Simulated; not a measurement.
`O=C(O)[TeH]` + H₂ → H₂Te + `O=CO`  (hydrogenolysis of a Te–C bond)

Gas-phase electronic energies from the program, PBE0-D4/def2-TZVP geometries. CBS: MP2 limit from def2 TZ/QZ plus the TZ coupled-cluster correction, frozen cores. This one scheme is used for every species. Functionals use def2-TZVPP. B3LYP here is the variant with VWN-RPA as its local correlation; programs differ in this. Elements past krypton have def2 core potentials. For Te outer-core shells are correlated without core-valence functions, which leaves a few kJ/mol of doubt a bond. Each species was taken in one conformer, which may not be the lowest.

`O=C(O)[TeH]`:

Z-matrix (Å, degrees):
```
C
O 1 1.341
Te 1 2.134 2 108.4
O 1 1.191 2 124.8 3 180.0
H 2 0.971 1 107.1 3 -180.0
H 3 1.654 1 90.2 2 180.0
```

H₂:

Cartesian coordinates in Å:
```
H -0.027 0.367 0.064
H 0.027 -0.367 -0.064
```

H₂Te:

```xyz
3

Te   -0.055   -0.363    0.685
H    -1.144    0.180   -0.438
H     1.199    0.183   -0.247
```

`O=CO`:

Cartesian coordinates in Å:
```
O 1.296 0.222 -0.233
C 0.281 -0.177 0.253
O -0.946 0.105 -0.190
H 0.217 -0.832 1.133
H -0.848 0.682 -0.963
```

```tsv
species	B3LYP energy (Eh)
`O=C(O)[TeH]`	-457.95853
H₂	-1.18000
H₂Te	-269.30622
`O=CO`	-189.85046
```

Work out ΔE.

ΔE = (-269.30622) + (-189.85046) − (-457.95853) − (-1.18000) = -0.01815 Eh = -11.4 kcal/mol. CCSD(T)/CBS gives -9.6 kcal/mol.

Largest T1 diagnostic among the species: 0.016.

The D4 term adds +2.4 kcal/mol with B3LYP and +1.2 kcal/mol with PBE0; it sums over pairs of atoms, weighted by their polarisabilities, and B3LYP, whose exchange is more repulsive, gets the larger term. In def2-TZVPP, CCSD(T) changes the Hartree–Fock value by +8.0 kcal/mol (the triples alone add +2.1 kcal/mol) and MP2 changes it by +10.4 kcal/mol.

Wall-clock times of runs on species here (2 to 6 atoms): PBE0-D4/def2-TZVPP single point (4 runs), 0.05 to 1.6 s each; CCSD(T)/def2-TZVPP single point (4 runs), 0.1 to 38 s each; PBE0-D4/def2-TZVP relaxation (4 runs), 0.15 to 14 s each; PBE0-D4/def2-TZVP vibrational analysis (4 runs), 0.15 to 69 s each. They ran on 2 threads of AMD EPYC or Intel Xeon 6975P-C (where recorded). Some hosts were shared, so the times are rough. The program was a development build.
